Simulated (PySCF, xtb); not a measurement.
Si(F)(Me)2(NH2) (C2H8FNSi), SMILES N[Si](F)(C)C. One conformer was computed; it need not be the lowest.

Harmonic wavenumbers (cm⁻¹) from GFN2-xTB in xtb at its own minimum, in rising order: 76, 93, 133, 160, 188, 213, 247, 255, 471, 649, 757, 758, 786, 795, 818, 841, 887, 941, 1381, 1384, 1484, 1485, 1489, 1489, 1511, 3035, 3042, 3046, 3049, 3052, 3054, 3483, 3533.

### Question
What does PBE-D3(BJ)/def2-SVP in PySCF give at its own minimum? (An estimate is asked for; the answer gives what the named calculation found.)

### Answer
127, 140, 179, 183, 245, 271, 289, 300, 432, 619, 663, 700, 749, 753, 765, 862, 868, 906, 1223, 1226, 1377, 1380, 1386, 1389, 1498, 2979, 2980, 3075, 3075, 3083, 3084, 3486, 3579. Paired by order, the mean absolute difference is 55 cm⁻¹ and the zero-point energies are 63.7 and 62.7 kcal/mol.
